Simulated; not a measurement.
Reactions of `C[O][SnH2][SeH]`.

Program: an electronic-structure code. Geometries: PBE0-D4/def2-TZVP. ΔE: electronic, gas phase. CCSD(T)/CBS is the MP2 limit (def2-TZVPP, def2-QZVPP) plus CCSD(T) − MP2 in def2-TZVPP, frozen cores. This one scheme is used for every species. Functionals use def2-TZVPP. def2 core potentials past Kr. For Ge, I, Se, Sn outer-core shells are correlated without core-valence functions, which leaves a few kJ/mol of doubt a bond. Scalar relativity is left out up to krypton. One conformer a species, not always the lowest. Close contacts that the SMILES don't draw, and that count in the energies: Se···B 2.35 Å in `CBC[SeH]`.

```tsv
reaction	CCSD(T)/CBS(def2) (kJ/mol)
`C[O][SnH2][SeH]` + `CC(Cl)I` → `[CH3][SnH2][SeH]` + `COC(Cl)I`	?
`C[O][SnH2][SeH]` + `CBC` → `CBC[SeH]` + `C[O][SnH3]`	?
`C[O][SnH2][SeH]` + `C[O][GeH3]` → `C[O][GeH2][SeH]` + `C[O][SnH3]`	22
`C[O][SnH2][SeH]` + `N[SiH](N)[SiH3]` → `CN[SiH](N)[SiH3]` + `[OH][SnH2][SeH]`	-16
`C[O][SnH2][SeH]` + CH₃NH₂ → `C[NH][SnH2][O]C` + H₂Se	86
`C[O][SnH2][SeH]` + `[CH3][SnH3]` → `[CH3][SnH2][SeH]` + `C[O][SnH3]`	5
`C[O][SnH2][SeH]` + `O=CO[SiH3]` → `C[O][SnH3]` + `O=C([SeH])O[SiH3]`	118
`C[O][SnH2][SeH]` + `[OH][AlH][OH]` → `[OH][Al]([OH])[SeH]` + `C[O][SnH3]`	-22
`C[O][SnH2][SeH]` + `N[SiH]1C[SiH2]1` → `C[O][SnH2][NH2]` + `[SeH][SiH]1C[SiH2]1`	?
`C[O][SnH2][SeH]` + `C#CCO` → `C[O][SnH2][OH]` + `C#CC[SeH]`	20
```

**Question.** Fill in the missing values. (Estimate.)

**Answer.** The calculation gave: `C[O][SnH2][SeH]` + `CC(Cl)I` → `[CH3][SnH2][SeH]` + `COC(Cl)I`: +67.5 kJ/mol; `C[O][SnH2][SeH]` + `CBC` → `CBC[SeH]` + `C[O][SnH3]`: +115.4 kJ/mol; `C[O][SnH2][SeH]` + `N[SiH]1C[SiH2]1` → `C[O][SnH2][NH2]` + `[SeH][SiH]1C[SiH2]1`: +58.3 kJ/mol.

Largest T1 diagnostic: 0.016, for `O=CO[SiH3]`.

Wall-clock times of runs on species here (3 to 15 atoms): PBE0-D4/def2-TZVPP single point (26 runs), 0.45 to 8 s each on 2 to 4 threads, plus one NVIDIA H100 GPU for 2 of the runs; PBE0-D4/def2-TZVP vibrational analysis (20 runs), 4.5 s to 7.6 min each on 2 to 4 threads. They ran on various AMD EPYC, Arm Neoverse and Intel Xeon processors (where recorded). Some hosts and some GPUs were shared, so the times are rough. The program was a development build.
